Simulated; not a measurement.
All-electron atom: neutral calcium in [Ne] 3s1 3p6 4s2 5s1 (not the ground configuration). Method: scalar-relativistic Kohn-Sham, PW91, spin-polarised, spherical densities, point nucleus; open shells are filled with parallel spins first; computed with a radial shooting solver on a logarithmic mesh with Libxc functionals.

Normalised radial functions P(r) = r R(r), r in bohr:

r           3s up
0.002518   0.0464
0.002908   0.0531
0.003386   0.0611
0.00391    0.0697
0.004552   0.0799
0.005257   0.0908
0.00612    0.1037
0.007068   0.1172
0.008228   0.1330
0.009502   0.1493
0.01097    0.1668
0.01278    0.1866
0.01475    0.2061
0.01718    0.2272
0.01984    0.2469
0.02309    0.2665
0.02667    0.2828
0.03105    0.2960
0.03586    0.3029
0.04141    0.3023
0.04821    0.2910
0.05568    0.2676
0.06481    0.2270
0.07485    0.1717
0.08714    0.0943
0.1006     0.0037
0.1172    -0.1071
0.1353    -0.2208
0.1563    -0.3343
0.1819    -0.4413
0.2101    -0.5157
0.2446    -0.5490
0.2825    -0.5233
0.3288    -0.4254
0.3798    -0.2637
0.4421    -0.0295
0.5106     0.2322
0.5897     0.5033
0.6865     0.7621
0.7928     0.9465
0.9229     1.0461
1.066      1.0387
1.241      0.9335
1.433      0.7694
1.668      0.5678
1.927      0.3857
2.225      0.2366
2.59       0.1254
2.992      0.0606
3.483      0.0242
4.022      0.0086
4.682      0.0023
5.407      0.0005
6.295      0.0001
7.27       0.0000
8.396      0.0000
9.775      0.0000
11.29      0.0000
13.14      0.0000
15.18      0.0000
17.67      0.0000
20.41      0.0000
23.75      0.0000
27.43      0.0000

3s up: eigenvalue -59.028 eV, 2 radial nodes at r = 0.101, 0.450 bohr, <r> = 1.13 bohr, 90 % of the charge inside 1.68 bohr.

Empty levels of this run are not shown, since the potential may be unsettled where no density lies.

Time and hardware: the calculation behind this needed 0.25 s of wall time on one thread (processor not recorded).
